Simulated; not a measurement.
The O5–H6 bond of FGaH4O (SMILES O.[F][GaH2]) is stretched (multiplicity 1, the rest rigid).
Geometry at rest (charge 0, multiplicity 1):
```xyz
7

Ga     0.3546    -0.4193    -0.0457
H      0.6278    -1.1926     1.2783
H      1.2666    -0.1870    -1.2956
F     -1.4140    -0.2832    -0.4327
O      0.0384     1.6280     0.6115
H     -0.9085     1.5997     0.3859
H      0.4416     2.3020     0.0500
```

Cores are frozen in the correlated methods. Filled d and f shells under p-block atoms count as core.

Programs: an electronic-structure code (Gaussian orbitals). Each number belongs to the level named beside it.

Energies above the point at 0.974 Å (the B3LYP-D3(BJ) bond length), FIC-MRCISD+Q on CASSCF(4,3)/cc-pVTZ (kcal/mol): 5.79 at 0.876 Å; 4.84 at 1.071 Å; 130.08 at 3.116 Å.

**Question.** Take the last value as the depth D of a Morse curve D(1 − e^(−a(R − R₀)))², fit a and R₀ to the two near points, and test it at 1.315 and 1.704 Å.

**Answer.** 
With D = 130.1, both near points (counted from the curve's value at 0.974 Å) are met by a = 2.09 Å⁻¹ and R₀ = 0.968 Å, so k = 2Da² = 1132 kcal/(mol Å²). The curve then gives 34.4 and 80.1 kcal/mol; the level itself gives 34.2 and 82.8, so Morse is off by 0.3 and -2.7.

Doubts at one or more of the structures used: active orbitals that take no part (FIC-MRCISD+Q on CASSCF(4,3)/cc-pVTZ).

The program is a quantum-chemistry and plane-wave code.
